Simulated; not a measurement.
Ionisation ladder of seaborgium, from Sg I to Sg XV. Each ion is in the ground configuration listed by NIST, and IE = E(next ion) - E(this ion). Calculated with a radial shooting solver on a logarithmic mesh with Libxc functionals: Dirac Kohn-Sham, exchange-only PBE, spin-unpolarised, spherical densities, finite nucleus; open shells fill j = l - 1/2 first; Fermi nuclear charge, rms radius 5.97 fm (estimated from 0.836 A^(1/3) + 0.57 fm).

species,configuration,E (hartree),"IE, Delta-SCF (eV)",-e(HOMO) (eV),HOMO,<r> HOMO (bohr),"IE, NIST (eV)",kind,error (eV)
Sg I,[Rn] 5f14 6d4 7s2,-40738.8473,7.146,3.183,6d3/2,2.33,7.8,semi-emp.,-0.654
Sg II,[Rn] 5f14 6d3 7s2,-40738.5847,16.834,11.402,6d3/2,2.12,17.1,semi-emp.,-0.266
Sg III,[Rn] 5f14 6d3 7s1,-40737.9661,24.719,19.718,6d3/2,2.03,25.8,semi-emp.,-1.081
Sg IV,[Rn] 5f14 6d3,-40737.0577,34.300,28.741,6d3/2,1.96,35.5,semi-emp.,-1.200
Sg V,[Rn] 5f14 6d2,-40735.7972,45.973,40.004,6d3/2,1.87,47.2,semi-emp.,-1.227
Sg VI,[Rn] 5f14 6d1,-40734.1077,58.376,52.063,6d3/2,1.79,59.3,semi-emp.,-0.924
Sg VII,[Rn] 5f14,-40731.9625,105.65,94.922,5f7/2,0.863,109,theory,-3.3
Sg VIII,[Rn] 5f13,-40728.0798,127.77,116.55,5f7/2,0.845,122,theory,+5.8
Sg IX,[Rn] 5f12,-40723.3844,150.81,136.08,6p3/2,1.31,152,theory,-1.2
Sg X,[Rn] 5f11,-40717.8424,174.70,155.07,6p3/2,1.28,170,theory,+4.7
Sg XI,[Rn] 5f10,-40711.4222,199.41,174.65,6p3/2,1.25,200,theory,-0.6
Sg XII,[Rn] 5f9,-40704.0942,224.88,194.80,6p3/2,1.23,224,theory,+0.9
Sg XIII,[Rn] 5f8,-40695.8301,251.08,215.48,6p3/2,1.21,251,theory,+0.1
Sg XIV,[Rn] 5f7,-40686.6030,277.98,236.68,6p3/2,1.18,285,theory,-7.0
Sg XV,[Rn] 5f6,-40676.3873,310.71,258.38,6p3/2,1.16,306,theory,+4.7

Reference values: NIST Atomic Spectra Database (exp. = measured, semi-emp. = semi-empirical, theory = theoretical value adopted there). The ionisation energy per charge of the ion left behind rises most, in proportion, at Sg VII ([Rn] 5f14), from 9.729 to 15.093 eV. Against the entries that are not theoretical the mean signed error is -3.6 % and the largest -8.4 %. Spin polarisation and multiplet splitting are left out, so open shells lie too high by an amount that depends on their filling.

Beside tabulated values, note that spin-unpolarised runs miss the spin-polarisation part of the exchange energy of open shells.

Time and hardware: 16 timed runs behind this took 0.18 to 0.34 s of wall time each (median 0.29 s), on one thread (processor not recorded).
